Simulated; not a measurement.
Reactions of C3H5F (`C=CCF`).

Calculated with an electronic-structure code (gas phase, PBE0-D4/def2-TZVP geometries, no zero-point term in ΔE). CCSD(T)/CBS is the MP2 limit (def2-TZVPP, def2-QZVPP) plus CCSD(T) − MP2 in def2-TZVPP, frozen cores. This one scheme is used for every species. DFT in def2-TZVPP. One conformer a species, not always the lowest.

```
                                               reaction  PBE-D4 (kJ/mol)  CCSD(T)/CBS(def2) (kJ/mol)
                      `C=CCF` + `CCS` → `C=CSCC` + `CF`               -4                           4
                          `C=CCF` + H₂S → `C=CCS` + H–F              -29                         -37
                      `C=CCF` + `OBO` → `OBOCF` + `C=C`               32                          32
`C=CCF` + `[SiH3][SiH2]Cl` → `C=C[SiH2][SiH2]Cl` + `CF`              -20                         -23
   `C=CCF` + `[OH][AlH][OH]` → `[OH][AlH][O]CF` + `C=C`               18                          21
                          `C=CCF` + NH₃ → `C=CCN` + H–F                3                          -6
```

Largest T1 diagnostic: 0.013, for `OBO`.

Wall-clock times of runs on species here: PBE0-D4/def2-TZVP vibrational analysis (14 runs), 1.2 s to 3.5 min each. They ran on 2 to 4 threads of various AMD EPYC, Arm Neoverse and Intel Xeon processors (where recorded). Some shared hosts; development build.
